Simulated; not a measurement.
Cost and result for the atomization energy of C₂H₃FGeO, SMILES `F[C]1=C[O][GeH2]1` (8 atoms, 8 bonds).

Charge 0, multiplicity 1. Correlated methods include outer-core shells of Ge, which these sets cover unevenly. Scalar relativity is left out up to krypton. The geometry is a stationary point of PBE0-D4/def2-TZVP. Program: an electronic-structure code. All runs use 4 threads of an Arm Neoverse V1 on a shared host. Times are those of one run each, without the atoms' runs, and a repeat can differ threefold. Electronic energies, without spin–orbit coupling; frozen cores. CCSD(T)/CBS adds CCSD(T) − MP2 in def2-TZVPP to the MP2 limit, and its time is that of the two runs behind it. T1 = 0.014. With those shells the extrapolation isn't a true limit. B3LYP takes the VWN-RPA correlation (the form of Gaussian; ORCA's B3LYP/G).

CCSD(T)/CBS is a level of theory with its own doubt, some kJ/mol a heavy atom from the limit and from the frozen cores, so smaller differences don't rank the functionals.

| level | functions | wall time |
| --- | --- | --- |
| PBE-D4/def2-TZVPP (with forces) | 214 | 2.2 s |
| PBE0-D4/def2-TZVPP | 214 | 2.6 s |
| B3LYP-D4/def2-TZVPP (with forces) | 214 | 3.9 s |
| r2SCAN-D4/def2-TZVPP (with forces) | 214 | 4.4 s |
| B2PLYP/def2-TZVPP | 214 | 4.6 s |
| ωB97X-V/def2-TZVPP | 214 | 7 s |
| ωB97M-V/def2-TZVPP (with forces) | 214 | 10 s |
| MP2/def2-QZVPP | 407 | 18 s |
| CCSD(T)/def2-TZVPP | 214 | 2.2 min |
| CCSD(T)/CBS(def2) | – | 2.5 min |

Q: What atomization energy does each give, and how far from CCSD(T)/CBS? (Best estimate.)

A: the program gave:
| level | atomization (kcal/mol) | difference from CCSD(T)/CBS | per bond |
| --- | --- | --- | --- |
| PBE-D4/def2-TZVPP (with forces) | 742.9 | 28.3 | 3.5 |
| PBE0-D4/def2-TZVPP | 717.4 | 2.8 | 0.3 |
| B3LYP-D4/def2-TZVPP (with forces) | 708.7 | -5.9 | -0.7 |
| r2SCAN-D4/def2-TZVPP (with forces) | 719.5 | 4.9 | 0.6 |
| B2PLYP/def2-TZVPP | 704.9 | -9.7 | -1.2 |
| ωB97X-V/def2-TZVPP | 717.4 | 2.8 | 0.3 |
| ωB97M-V/def2-TZVPP (with forces) | 713.6 | -1.0 | -0.1 |
| MP2/def2-QZVPP | 729.5 | 14.9 | 1.9 |
| CCSD(T)/def2-TZVPP | 695.3 | -19.3 | -2.4 |
| CCSD(T)/CBS(def2) | 714.6 | 0.0 | 0.0 |

The D4 term adds +6.1 kcal/mol with B3LYP and +3.1 kcal/mol with PBE0; it sums over pairs of atoms, weighted by their polarisabilities, and B3LYP, whose exchange is more repulsive, gets the larger term. In def2-TZVPP, CCSD(T) changes the Hartree–Fock value by +220.5 kcal/mol (the triples alone add +17.3 kcal/mol) and MP2 changes it by +243.3 kcal/mol; breaking electron pairs costs correlation energy, which Hartree–Fock lacks. From PBE to PBE0 (25 % exact exchange), in def2-TZVPP and without D4, the atomization energy moves by −24.9 kcal/mol: exact exchange takes away binding that semilocal exchange gives to molecules.

For some Ge, Se and Sn compounds the MP2-based and the directly extrapolated limit differ by 10 to 25 kJ/mol.
